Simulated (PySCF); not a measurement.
C3H7NSi, SMILES CC1=NC[SiH2]1. Heavy atoms are numbered as in [CH3:1][C:2]1=[N:3][CH2:4][SiH2:5]1. Hydrogens are named by the atom that carries them.

The structure is a stationary point at PBE0-D3(BJ)/def2-SVP. This is a generated structure with no PubChem entry under its InChIKey; it may be hypothetical.

Level of theory: PySCF with ωB97X/def2-TZVP.

Atomic charges (e), one atom of each kind:

```
atom          IAO  Löwdin  meta-Löwdin
----------  -----  ------  -----------
C1 (CH3)      [?]   -0.29        -0.34
C2            [?]   -0.34        -0.05
N3            [?]    0.11        -0.26
C4 (CH2)    -0.43   -0.38        -0.34
Si5 (SiH2)   0.73    0.34         0.57
H on C1       [?]    0.13         0.13
H on C4      0.15    0.12         0.12
H on Si5    -0.13   -0.04        -0.10
```

Q: Some entries are withheld; supply them. (An estimate is asked for; the answer gives what the named calculation found.)

A: 
- C1 (CH3), IAO: -0.43
- C2, IAO: -0.08
- N3, IAO: -0.29
- H on C1, IAO: 0.16

Q: Give the Mayer and Wiberg (Löwdin basis) orders of the bonds. (An estimate is asked for; the answer gives what the named calculation found.)

A: 
```
bond    Mayer  Wiberg
------  -----  ------
C1–C2    0.90    1.33
C2–N3    1.90    2.13
N3–C4    0.93    1.28
C2–Si5   0.93    1.03
C4–Si5   0.98    1.10
```
